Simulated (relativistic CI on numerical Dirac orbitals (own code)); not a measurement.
# Line list: Electric-dipole lines, Cf70+

Method of calculation: Dirac-Coulomb-Breit CI, orbitals from a KLI potential per configuration, model QED (radiative potential, 1s self-energy scaled to tabulated hydrogen-like ionisation energies), unscaled Slater integrals (own radial code, finite nucleus).

Configuration list (outside the closed core [Ne]): 3s²3p⁶3d¹⁰, 3s²3p⁶3d⁹4s, 3s²3p⁶3d⁹4p, 3s²3p⁶3d⁹4d, 3s²3p⁵3d¹⁰4s, 3s²3p⁶3d⁹4f, 3s²3p⁶3d⁸4s², 3s²3p⁵3d¹⁰4p, 3s²3p⁶3d⁸4s4p, 3s²3p⁵3d¹⁰4d, 3s²3p⁶3d⁹5s, 3s²3p⁶3d⁸4s4d, 3s²3p⁶3d⁸4p², 3s²3p⁵3d¹⁰4f, 3s3p⁶3d¹⁰4s, 3s²3p⁵3d⁹4s². Levels of other configurations are missing.

```
λ vac (nm)                   Lower                    Upper   A (s⁻¹)        gf  Branching (%)
   0.25518      3s²3p⁶3d¹⁰ ¹S0 [1]   3s²3p⁵3d¹⁰4d ¹P°1 [70]  4.61e+14  1.35e+00           98.7
   0.27215      3s²3p⁶3d¹⁰ ¹S0 [1]    3s²3p⁶3d⁹4f ¹P°1 [61]  1.44e+15  4.79e+00           99.9
   0.28614      3s²3p⁶3d¹⁰ ¹S0 [1]    3s²3p⁶3d⁹4f ¹P°1 [51]  1.02e+15  3.76e+00           99.9
   0.31592     3s²3p⁶3d⁹4s ³D3 [2]  3s²3p⁵3d⁹4s² ³F°4 [175]  7.30e+13  9.84e-01           96.2
   0.66414     3s²3p⁶3d⁹4s ³D2 [7]   3s²3p⁵3d¹⁰4s ³P°1 [81]  5.29e+13  1.05e+00           61.7
   0.66470    3s²3p⁶3d⁹4p ³F°2 [8]    3s²3p⁵3d¹⁰4p ³D1 [84]  5.38e+13  1.07e+00           83.6
   0.77004   3s²3p⁶3d⁹4p ³F°4 [10]     3s²3p⁶3d⁹5s ³D3 [82]  2.63e+13  1.64e+00           49.8
    1.5008    3s²3p⁶3d⁹4p ³P°2 [4]    3s²3p⁵3d¹⁰4p ³P1 [30]  7.63e+12  7.73e-01           96.7
    1.5036    3s²3p⁶3d⁹4p ³F°3 [5]    3s²3p⁵3d¹⁰4p ³D2 [29]  5.76e+12  9.76e-01           82.6
    1.5056     3s²3p⁶3d⁹4s ³D3 [2]   3s²3p⁵3d¹⁰4s ³P°2 [14]  5.62e+12  9.55e-01           89.5
    1.7790    3s²3p⁶3d⁹4p ³P°2 [4]     3s²3p⁶3d⁹4d ³F3 [19]  3.30e+12  1.10e+00           43.4
    1.7823    3s²3p⁶3d⁹4p ³F°3 [5]     3s²3p⁶3d⁹4d ³F3 [19]  4.24e+12  1.41e+00           55.8
    1.7902    3s²3p⁶3d⁹4p ³P°2 [4]     3s²3p⁶3d⁹4d ³D2 [18]  5.58e+12  1.34e+00           81.3
    1.7961    3s²3p⁶3d⁹4p ³F°2 [8]     3s²3p⁶3d⁹4d ³G3 [32]  7.38e+12  2.50e+00           99.2
    1.7982   3s²3p⁵3d¹⁰4p ³D2 [29]   3s²3p⁵3d¹⁰4d ³F°3 [66]  7.47e+12  2.53e+00           57.0
    1.7982    3s²3p⁶3d⁹4p ³F°3 [5]     3s²3p⁶3d⁹4d ³G4 [17]  7.32e+12  3.19e+00           99.2
    1.8168    3s²3p⁶3d⁹4p ³P°2 [4]     3s²3p⁶3d⁹4d ³P1 [16]  5.63e+12  8.36e-01           99.0
    1.9588     3s²3p⁶3d⁹4s ³D3 [2]    3s²3p⁶3d⁹4p ³D°3 [13]  3.42e+12  1.38e+00           56.4
    1.9616     3s²3p⁶3d⁹4s ³D1 [6]    3s²3p⁶3d⁹4p ³D°2 [23]  3.02e+12  8.72e-01           48.2
    1.9683     3s²3p⁶3d⁹4s ¹D2 [3]    3s²3p⁶3d⁹4p ³D°3 [13]  2.64e+12  1.07e+00           43.6
    1.9751     3s²3p⁶3d⁹4s ³D1 [6]    3s²3p⁶3d⁹4p ³P°1 [22]  5.15e+12  9.03e-01           27.2
    1.9800     3s²3p⁶3d⁹4s ¹D2 [3]    3s²3p⁶3d⁹4p ¹P°1 [12]  5.33e+12  9.39e-01            8.5
    1.9822     3s²3p⁶3d⁹4s ³D2 [7]    3s²3p⁶3d⁹4p ³F°3 [21]  5.91e+12  2.44e+00          100.0
    1.9834     3s²3p⁶3d⁹4s ³D3 [2]    3s²3p⁶3d⁹4p ³F°4 [10]  5.87e+12  3.12e+00          100.0
    1.9838  3s²3p⁵3d¹⁰4s ³P°2 [14]    3s²3p⁵3d¹⁰4p ³D3 [55]  5.84e+12  2.41e+00           50.5
    1.9855     3s²3p⁶3d⁹4s ¹D2 [3]    3s²3p⁶3d⁹4p ¹D°2 [11]  4.52e+12  1.34e+00           81.3
    3.8213    3s²3p⁶3d⁹4d ³G4 [17]    3s²3p⁶3d⁹4f ³H°5 [38]  6.90e+11  1.66e+00           97.1
    3.8692   3s²3p⁶3d⁹4p ³D°3 [13]     3s²3p⁶3d⁹4d ³F4 [28]  7.29e+11  1.47e+00           72.4
    3.8826   3s²3p⁶3d⁹4p ³F°3 [21]     3s²3p⁶3d⁹4d ³G4 [43]  9.69e+11  1.97e+00           99.6
    3.8856   3s²3p⁶3d⁹4p ³F°4 [10]     3s²3p⁶3d⁹4d ³G5 [25]  9.58e+11  2.39e+00           99.6
```

Terms are leading LS components. Brackets give the number of a level in order of energy, since labels repeat. The list gives strong lines, with weight on those to low levels, without lines whose two gauges differ by over a factor of 2.5, among the lowest 200 of 455 levels, so that lines to higher ones, which can be the strongest, are missing. Levels whose partners in the same complex of configurations lie outside the list can be far off, and so can their lines. Rates are taken at the computed energies, electric ones in the length gauge.

At this charge energies of transitions that change n are usually good to better than 1 %, and those within a shell (Δn = 0) to a few per cent.

LS names give the leading component of a level, which can be under half, so a name can repeat, a term be missing and a line seem to break the LS rules.

Timing: the run behind this needed 1.5 s (wall time) on one thread (processor not recorded).
